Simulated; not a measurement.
Stepwise reaction of `C[O][In]([CH3])[O]C` with hydrogen fluoride, as a gas-phase model of exchange steps in deposition or etching. ΔE in kJ/mol.

Isolated molecules relaxed with PBE0-D4/def2-TZVP; ΔE leaves out vibrations. CCSD(T)/CBS adds triple-zeta CCSD(T) − MP2 to the extrapolated MP2 energy (def2 sets, frozen cores). This one scheme is used for every species. DFT in def2-TZVPP. B3LYP here is the variant with VWN-RPA as its local correlation; programs differ in this. Elements past krypton have def2 core potentials. For In outer-core shells are correlated without core-valence functions, which leaves a few kJ/mol of doubt a bond. One conformer a species, not always the lowest.

```json
{"step": "2", "reaction": "`C[O][In]([CH3])[F]` + H–F → `[CH3][In]([F])[F]` + CH₃OH", "PBE-D4": "-35.4", "B3LYP-D4": "-37.5", "ωB97M-V": "-38.3", "CCSD(T)/CBS": "-27.9"}
```

Q: Give the row of step 1, `C[O][In]([CH3])[O]C` + H–F → `C[O][In]([CH3])[F]` + CH₃OH. (Estimate.)

A: the program gave:
```tsv
step	reaction	PBE-D4	B3LYP-D4	ωB97M-V	CCSD(T)/CBS
1	`C[O][In]([CH3])[O]C` + H–F → `C[O][In]([CH3])[F]` + CH₃OH	-49.2	-49.8	-51.7	-42.2
```

Q: By hand: ΔE of the 2 steps together at CCSD(T)/CBS.

A: (-42.2) + (-27.9) = -70.1 kJ/mol, or -35.0 kJ/mol a step.

In ΔE each step is higher than the one before. All are downhill at CCSD(T)/CBS. PBE-D4 differs from CCSD(T)/CBS by -7.5 to -7.0 kJ/mol a step. Isolated molecules leave out the surface, adducts and barriers. Largest T1 diagnostic: 0.016.

Wall times of runs on species here (2 to 15 atoms): PBE-D4/def2-TZVPP single point (5 runs), 0.2 to 3 s each on 2 to 4 threads, plus one NVIDIA H100 GPU for one of the runs; PBE0-D4/def2-TZVP vibrational analysis (5 runs), 1.2 s to 5.5 min each on 2 to 4 threads, plus one NVIDIA H100 GPU for one of the runs. They ran on various AMD EPYC and Arm Neoverse processors (where recorded). Some hosts and some GPUs were shared, and the program was a development build.
